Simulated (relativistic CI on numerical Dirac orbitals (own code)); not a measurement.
Hs96+: sensitivity of the levels to the model

Base calculation: Dirac-Coulomb-Breit CI, orbitals from a KLI potential per configuration, QED by a radiative potential, unscaled Slater integrals.

Configurations in the expansion (outside the closed core [Ne]): 3s2, 3s 3p, 3p2, 3s 3d, 3d2, 3p 3d, 3p 4s, 3s 4s, 3d 4s, 3s 4p, 3s 4d, 3s 4f, 3s 5s, 3s 5p, 4s2, 3s 5d. Levels of other configurations are missing.

Variants: (1) P86 correlation estimate; (2) one mean potential for all configurations. Shifts of the energy above 3s2 1S_0, in eV, for the lowest level and the first level of each name with at least 55 % of one term (blank where a level changes its place among those of its configuration and J or its character, or is not in the variant):

```
      Level     Base   Δ(1)   Δ(2)
   3s2 1S_0     0.00   0.00   0.00
3s 3p 3P°_0   262.17  +0.03  +0.31
3s 3p 3P°_1   290.00  +0.03  +0.31
   3p2 3P_0   619.81  +0.07  +0.64
3s 3p 3P°_2  2749.90  +0.03  +0.30
3s 3p 1P°_1  2810.21  +0.03  +0.30
   3p2 3P_1  3080.16  +0.06  +0.56
 3s 3d 3D_1  3094.12  -0.01  -0.51
3p 3d 3F°_2  3371.34  +0.02  -0.19
 3s 3d 3D_3  3562.64  -0.01  -0.54
 3s 3d 1D_2  3590.34  -0.01  -0.54
   3p2 3P_2  5578.52  +0.07  +0.56
   3p2 1S_0  5611.46  +0.07  +0.56
3p 3d 3P°_1  5902.64  +0.02  -0.22
```

At this charge energies of transitions that change n are usually good to better than 1 %, and those within a shell (Δn = 0) to a few per cent.

Ionisation energy from the two ground configurations alone: base 18204.1 eV. The NIST ASD value (theoretical) is 18200 eV.

LS names give the leading component of a level, which can be under half, so a name can repeat, a term be missing and a line seem to break the LS rules.

Cost: 3 timed runs behind this needed 0.36 to 0.46 s of wall time each, on one thread (processor not recorded).
